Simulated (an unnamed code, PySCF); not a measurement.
Si(Cl)2(Me)(SiH3) (CH₆Cl₂Si₂), SMILES C[Si]([SiH3])(Cl)Cl. Atoms are numbered in the order given.

```xyz
11

C     -1.4302    -1.6363     0.0631
Si    -0.2145    -0.2174     0.0457
Si     1.7356    -0.4967     1.3085
Cl    -1.1809     1.4876     0.7556
Cl     0.3614     0.1333    -1.9268
H     -1.7758    -1.8304     1.0910
H     -2.3038    -1.3930    -0.5621
H     -0.9572    -2.5493    -0.3325
H      2.5766     0.7222     1.1767
H      2.4903    -1.6816     0.8133
H      1.3818    -0.7083     2.7399
```

Geometry: TPSSh-D3(BJ)/def2-SVP.

Two levels are set side by side: PBE-D3(BJ)/def2-SVP (unnamed code) and TPSSh-D3(BJ)/def2-SVP (PySCF). Each level has its own optimised geometry; the coordinates shown are those of the second. Frequencies come from the Hessian of PySCF at each geometry. Differences are taken from unrounded values.

```
quantity                            TPSSh-D3(BJ)
----------------------------------  ------------
mean bond length (Å)                       1.615
bond C1–Si2 (Å)                            1.868
bond Si2–Si3 (Å)                           2.340
bond Si2–Cl4 (Å)                           2.084
bond Si2–Cl5 (Å)                           2.084
bond C1–H6 (Å)                             1.102
bond C1–H7 (Å)                             1.101
bond C1–H8 (Å)                             1.102
bond Si3–H9 (Å)                            1.487
bond Si3–H10 (Å)                           1.490
bond Si3–H11 (Å)                           1.490
highest harmonic wavenumber (cm⁻¹)          3138
mean harmonic wavenumber (cm⁻¹)             1071
zero-point energy (kcal/mol)               41.36
```

Question: What does PBE-D3(BJ) give, and how far is it from TPSSh-D3(BJ)? (The exact figures need the calculation; the answer reports its results.)

Answer: 
```
quantity                            PBE-D3(BJ)  PBE-D3(BJ) minus TPSSh-D3(BJ)
----------------------------------  ----------  -----------------------------
mean bond length (Å)                     1.624                          0.009
bond C1–Si2 (Å)                          1.874                          0.005
bond Si2–Si3 (Å)                         2.345                          0.005
bond Si2–Cl4 (Å)                         2.091                          0.007
bond Si2–Cl5 (Å)                         2.091                          0.007
bond C1–H6 (Å)                           1.109                          0.007
bond C1–H7 (Å)                           1.109                          0.007
bond C1–H8 (Å)                           1.109                          0.007
bond Si3–H9 (Å)                          1.502                          0.016
bond Si3–H10 (Å)                         1.505                          0.016
bond Si3–H11 (Å)                         1.505                          0.016
highest harmonic wavenumber (cm⁻¹)        3088                            -50
mean harmonic wavenumber (cm⁻¹)           1036                            -36
zero-point energy (kcal/mol)             39.97                          -1.38
```

GGA bonds tend to be longer and softer than those of functionals with exact exchange. Differences between two approximate levels are no errors against the true value.
